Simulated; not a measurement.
Input (CAM-B3LYP/def2-TZVPD):

Input:
```yaml
crystal:
  periodic: [false, false, false]
  atoms:
    - {symbol: Sb, position_ang: [0.00257964, -0.00328867, 0.34540711]}
    - {symbol: F, position_ang: [-1.31061602, -0.95160558, -0.65180333]}
    - {symbol: F, position_ang: [-0.18142934, 1.61584890, -0.63579149]}
    - {symbol: F, position_ang: [1.47742737, -0.64560754, -0.66971215]}
basis:
  gaussian:
    orbitals: def2-TZVPD
hamiltonian:
  xc: {name: CAM-B3LYP}
total_charge: -1
magnetization: {spin_polarized: true, initial_magnetization: 1}
```

Output:

```
WARN dft: RAYON_NUM_THREADS=1 ignored (pool sized by the plan → 1); use --threads N
Functional definition: CAM-B3LYP
integrals: 0.11 GiB planned
1074 factors; their error is unknown
integrals: 0.14 GiB planned
279 factors; integrals over basis functions are off by at most 2.1e-5 eV
mean field: 1.30 GiB planned
mean field evaluation 1: about -14691.8119 eV, gradient 1.7e1 eV
mean field evaluation 2: about -14692.3722 eV, gradient 1.4e1 eV
mean field evaluation 4: about -14692.9212 eV, gradient 8.6e-1 eV
mean field evaluation 8: about -14693.0588 eV, gradient 2.8e-1 eV
mean field evaluation 16: about -14693.0591 eV, gradient 8.1e-4 eV
mean field evaluation 32: about -14693.0593 eV, gradient 1.1e-1 eV
mean field evaluation 64: about -14693.0597 eV, gradient 7.2e-2 eV
mean field -14693.06040880 eV, -539.9600107094 hartree, gradient 4.2e-6 eV, S^2 0.753304; 8 other end points of the search recorded, 0 dependent functions left out
reference -14693.06051593 eV, -539.9600146463 hartree; 26, 25 occupied and 150, 151 virtual orbitals, 1074 factors
Total energy: -14693.06051593 eV, -539.9600146463 hartree
```
